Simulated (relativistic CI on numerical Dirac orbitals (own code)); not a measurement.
Line list: Electric-dipole lines, No4+

Computed by Dirac-Coulomb-Breit CI, separate exchange-only KLI orbitals for each configuration, model QED (radiative potential, 1s self-energy scaled to tabulated hydrogen-like ionisation energies), valence Slater integrals scaled by 0.85, P86 correlation energy added to each configuration (own radial code, finite nucleus).

CI space (outside the closed core [Xe] 4f14 5d10): 5f12.6s2.6p6, 5f11.6s2.6p6.6d, 5f14.6s2.6p4, 5f11.6s2.6p6.7s, 5f13.6s2.6p5, 5f12.6s2.6p5.6d, 5f11.6s2.6p6.7p, 5f12.6s2.6p5.6f, 5f12.6s2.6p5.7s, 5f11.6s2.6p6.8s, 5f11.6s2.6p6.8p, 5f10.6s2.6p6.7s2, 5f14.6p6, 5f14.6s.6p5, 5f13.6s.6p6, 5f12.6s2.6p5.8s. Levels of other configurations are missing.

```csv
λ vac (nm),Lower,Upper,A (s⁻¹),E lower (cm⁻¹),E upper (cm⁻¹)
63.809,5f12.6s2.6p6 3H_6 [1],5f11.6s2.6p6.6d 5G°_6 [122],1.25e+07,0.0,156717.1
64.130,5f12.6s2.6p6 3F_4 [2],5f11.6s2.6p6.6d 3G°_5 [142],4.91e+07,3424.7,159357.9
64.698,5f12.6s2.6p6 3F_4 [2],5f11.6s2.6p6.6d 3H°_5 [132],2.83e+07,3424.7,157988.8
65.600,5f12.6s2.6p6 3F_4 [2],5f11.6s2.6p6.6d 3H°_5 [116],1.90e+07,3424.7,155864.3
66.229,5f12.6s2.6p6 3H_5 [4],5f11.6s2.6p6.6d 3G°_4 [198],4.79e+07,17460.3,168452.3
66.337,5f12.6s2.6p6 3F_4 [2],5f11.6s2.6p6.6d 5G°_5 [110],2.98e+07,3424.7,154169.0
66.926,5f12.6s2.6p6 3H_5 [4],5f11.6s2.6p6.6d 3G°_5 [191],2.77e+07,17460.3,166879.6
67.267,5f12.6s2.6p6 1D_2 [3],5f11.6s2.6p6.6d 3F°_3 [169],1.12e+08,14758.4,163419.4
67.540,5f12.6s2.6p6 1D_2 [3],5f11.6s2.6p6.6d 3F°_3 [165],9.35e+07,14758.4,162818.9
67.759,5f12.6s2.6p6 1D_2 [3],5f11.6s2.6p6.6d 5D°_2 [163],3.15e+07,14758.4,162340.6
67.762,5f12.6s2.6p6 1D_2 [3],5f11.6s2.6p6.6d 1F°_3 [162],7.32e+07,14758.4,162334.1
68.657,5f12.6s2.6p6 3F_3 [6],5f11.6s2.6p6.6d 3F°_4 [197],3.47e+07,22382.6,168033.2
69.302,5f12.6s2.6p6 3H_5 [4],5f11.6s2.6p6.6d 3G°_5 [157],4.06e+07,17460.3,161756.4
69.469,5f12.6s2.6p6 1D_2 [3],5f11.6s2.6p6.6d 5D°_3 [136],2.19e+07,14758.4,158707.7
69.475,5f12.6s2.6p6 3F_4 [5],5f11.6s2.6p6.6d 3D°_3 [179],2.86e+07,21268.3,165204.7
69.558,5f12.6s2.6p6 1D_2 [3],5f11.6s2.6p6.6d 5D°_3 [135],5.79e+07,14758.4,158524.0
69.903,5f12.6s2.6p6 1D_2 [3],5f11.6s2.6p6.6d 3D°_3 [129],2.48e+07,14758.4,157813.4
69.953,5f12.6s2.6p6 3F_3 [6],5f11.6s2.6p6.6d 3D°_2 [181],7.17e+07,22382.6,165335.6
70.026,5f12.6s2.6p6 3F_4 [5],5f11.6s2.6p6.6d 5D°_3 [171],3.02e+07,21268.3,164072.5
70.124,5f12.6s2.6p6 1D_2 [3],5f11.6s2.6p6.6d 3D°_3 [125],6.93e+07,14758.4,157362.9
70.473,5f12.6s2.6p6 3H_5 [4],5f11.6s2.6p6.6d 3G°_5 [142],6.07e+07,17460.3,159357.9
70.656,5f12.6s2.6p6 3H_6 [1],5f11.6s2.6p6.6d 3H°_6 [57],1.99e+08,0.0,141531.0
70.782,5f12.6s2.6p6 3H_5 [4],5f11.6s2.6p6.6d 5G°_4 [137],3.81e+07,17460.3,158738.3
70.963,5f12.6s2.6p6 3F_3 [6],5f11.6s2.6p6.6d 3F°_4 [168],6.85e+07,22382.6,163301.4
71.154,5f12.6s2.6p6 3F_4 [2],5f11.6s2.6p6.6d 3I°_5 [64],7.42e+07,3424.7,143964.8
71.401,5f12.6s2.6p6 1D_2 [3],5f11.6s2.6p6.6d 3F°_3 [112],2.42e+07,14758.4,154813.0
71.880,5f12.6s2.6p6 3H_6 [1],5f11.6s2.6p6.6d 3H°_6 [49],1.13e+08,0.0,139121.2
72.252,5f12.6s2.6p6 3H_5 [4],5f11.6s2.6p6.6d 3H°_5 [116],2.67e+07,17460.3,155864.3
72.647,5f12.6s2.6p6 1D_2 [3],5f11.6s2.6p6.6d 5F°_1 [98],5.92e+07,14758.4,152410.6
72.686,5f12.6s2.6p6 3F_4 [2],5f11.6s2.6p6.6d 5G°_5 [54],2.24e+07,3424.7,141001.9
73.142,5f12.6s2.6p6 3F_4 [5],5f11.6s2.6p6.6d 3H°_5 [132],4.61e+07,21268.3,157988.8
73.148,5f12.6s2.6p6 3H_5 [4],5f11.6s2.6p6.6d 5G°_5 [110],4.60e+07,17460.3,154169.0
73.338,5f12.6s2.6p6 3F_3 [6],5f11.6s2.6p6.6d 5G°_4 [137],1.96e+07,22382.6,158738.3
73.439,5f12.6s2.6p6 3F_4 [2],5f11.6s2.6p6.6d 3D°_3 [50],2.67e+07,3424.7,139591.3
73.842,5f12.6s2.6p6 3F_4 [2],5f11.6s2.6p6.6d 3G°_5 [48],1.29e+08,3424.7,138849.8
74.241,5f12.6s2.6p6 1D_2 [3],5f11.6s2.6p6.6d 3D°_1 [90],4.62e+07,14758.4,149454.2
74.296,5f12.6s2.6p6 3F_4 [5],5f11.6s2.6p6.6d 3H°_5 [116],3.42e+07,21268.3,155864.3
75.027,5f12.6s2.6p6 3H_6 [1],5f11.6s2.6p6.6d 5I°_6 [36],1.31e+07,0.0,133284.7
76.829,5f12.6s2.6p6 3H_5 [4],5f11.6s2.6p6.6d 3H°_5 [81],3.26e+07,17460.3,147620.0
77.052,5f12.6s2.6p6 3H_6 [1],5f11.6s2.6p6.6d 3H°_6 [29],3.50e+07,0.0,129783.3
77.651,5f12.6s2.6p6 3H_5 [4],5f11.6s2.6p6.6d 3I°_6 [76],4.12e+07,17460.3,146241.0
78.430,5f12.6s2.6p6 3F_4 [2],5f11.6s2.6p6.6d 5G°_5 [32],1.69e+07,3424.7,130927.5
78.573,5f12.6s2.6p6 3H_6 [1],5f11.6s2.6p6.6d 3H°_6 [24],2.54e+07,0.0,127269.5
80.001,5f12.6s2.6p6 3F_3 [6],5f11.6s2.6p6.6d 5G°_4 [80],3.10e+07,22382.6,147381.7
80.596,5f12.6s2.6p6 3F_4 [2],5f11.6s2.6p6.6d 3G°_5 [25],9.99e+06,3424.7,127499.8
```

Terms are leading LS components. Brackets give the number of a level in order of energy, since labels repeat. The list gives strong lines, with weight on those to low levels, without lines whose two gauges differ by over a factor of 2.5, among the lowest 200 of 2888 levels, so that lines to higher ones, which can be the strongest, are missing. Levels whose partners in the same complex of configurations lie outside the list can be far off, and so can their lines. Rates are taken at the computed energies, electric ones in the length gauge.

At this charge configurations can still be misplaced by up to about 7 % of their energy. Levels and lines within the n = 5 or 6 shells can be off by up to 10 % or somewhat more, and those that change n by about 2 %, since core polarisation is missing. Levels that differ in their count of f electrons can be misplaced by several ten thousand cm⁻¹, since the correlation energy of f electrons is missing or only estimated; rates across such gaps can be off by orders of magnitude.

LS names give the leading component of a level, which can be under half, so a name can repeat, a term be missing and a line seem to break the LS rules.

Run time: the run behind this took 5.3 s on one thread (processor not recorded).
